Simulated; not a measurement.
The numbers below are computed, except where a source is named.
Question: Level of theory: scalar-relativistic Kohn-Sham, LB94 model potential, spin-unpolarised, spherical densities, finite nucleus; Fermi nuclear charge, rms radius of each element as measured or else 0.836 A^(1/3) + 0.57 fm (a radial shooting solver on a logarithmic mesh with Libxc functionals). Response by self-consistent Sternheimer equations with the Hartree and adiabatic LDA kernel, the relativistic mass of each level held fixed and spin-orbit coupling left out. Estimate the static dipole polarisabilities of Br2+ ([Ar] 3d10 4s2 4p3) and Br3+ ([Ar] 3d10 4s2 4p2) and the C6 coefficients of the three pairs.

Answer: alpha = 8.043 and 5.675 bohr^3; C6 = 38.42 (Br2+-Br2+), 28.41 (Br2+-Br3+), 21.06 (Br3+-Br3+) hartree bohr^6.

Run times: of two timed runs behind this, the shorter took 0.84 s of wall time and the longer 0.86 s, on one thread (processor not recorded).
